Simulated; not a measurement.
Values are calculated unless marked as measured or tabulated.
The fermium ion Fm+ inside a hard spherical wall (all orbitals vanish at R), configuration held at [Rn] 5f12 7s1 and not refilled when levels cross. Code: a radial shooting solver on a logarithmic mesh with Libxc functionals. Model: scalar-relativistic Kohn-Sham, LDA (Slater exchange, Perdew-Wang correlation), spin-polarised, spherical densities, point nucleus; open shells are filled with parallel spins first (spin-orbit coupling, left out, can overturn this in heavy ions). Eigenvalues in eV for spin up, with the zero of energy where the potential of the charges vanishes at infinity; a dash marks a level that is unbound or too diffuse for the functional's potential to be trusted. A positive occupied level is held by the wall or, in an anion where self-interaction has pushed it up, behind a barrier. The pressure on the wall is -dE/dV.

[
 {"R (bohr)": "free", "E (hartree)": "-34716.6369", "kinetic (hartree)": "42652.220", "e(6s)": "-67.752", "e(6p)": "-32.402", "e(5f)": "-12.525", "e(7s)": "-10.216", "e(6d, empty)": "-6.830", "e(7p, empty)": "-5.485", "pressure (GPa)": "0"},
 {"R (bohr)": "20", "E (hartree)": "-34716.6369", "kinetic (hartree)": "42652.220", "e(6s)": "-67.752", "e(6p)": "-32.402", "e(5f)": "-12.525", "e(7s)": "-10.216", "e(6d, empty)": "-6.830", "e(7p, empty)": "-5.485", "pressure (GPa)": "< 0.0001"},
 {"R (bohr)": "15", "E (hartree)": "-34716.6369", "kinetic (hartree)": "42652.220", "e(6s)": "-67.752", "e(6p)": "-32.402", "e(5f)": "-12.525", "e(7s)": "-10.216", "e(6d, empty)": "-6.830", "e(7p, empty)": "-5.484", "pressure (GPa)": "< 0.0001"},
 {"R (bohr)": "12", "E (hartree)": "-34716.6369", "kinetic (hartree)": "42652.220", "e(6s)": "-67.751", "e(6p)": "-32.402", "e(5f)": "-12.524", "e(7s)": "-10.215", "e(6d, empty)": "-6.829", "e(7p, empty)": "-5.474", "pressure (GPa)": "0.000134"},
 {"R (bohr)": "7", "E (hartree)": "-34716.6301", "kinetic (hartree)": "42652.285", "e(6s)": "-67.530", "e(6p)": "-32.190", "e(5f)": "-12.305", "e(7s)": "-9.909", "e(6d, empty)": "-6.531", "e(7p, empty)": "-4.314", "pressure (GPa)": "0.416"},
 {"R (bohr)": "3.5", "E (hartree)": "-34715.8673", "kinetic (hartree)": "42656.339", "e(6s)": "-61.711", "e(6p)": "-26.706", "e(5f)": "-6.044", "e(7s)": "7.202", "e(6d, empty)": "3.379", "e(7p, empty)": "25.602", "pressure (GPa)": "248"},
 {"R (bohr)": "2.5", "E (hartree)": "-34711.3512", "kinetic (hartree)": "42677.311", "e(6s)": "-45.247", "e(6p)": "-7.677", "e(5f)": "12.815", "e(7s)": "65.413", "e(6d, empty)": "33.537", "e(7p, empty)": "104.11", "pressure (GPa)": "4330"},
 {"R (bohr)": "2", "E (hartree)": "-34699.4601", "kinetic (hartree)": "42726.047", "e(6s)": "-15.700", "e(6p)": "30.753", "e(5f)": "43.326", "e(7s)": "170.24", "e(6d, empty)": "88.817", "e(7p, empty)": "231.56", "pressure (GPa)": "25500"},
 {"R (bohr)": "1.5", "E (hartree)": "-34646.6603", "kinetic (hartree)": "42922.192", "e(6s)": "91.565", "e(6p)": "170.90", "e(5f)": "129.25", "e(7s)": "490.60", "e(6d, empty)": "268.94", "e(7p, empty)": "598.20", "pressure (GPa)": "228000"}
]

Cost: 9 timed runs behind this needed 0.34 to 0.45 s of wall time each (median 0.39 s), on one thread (processor not recorded).
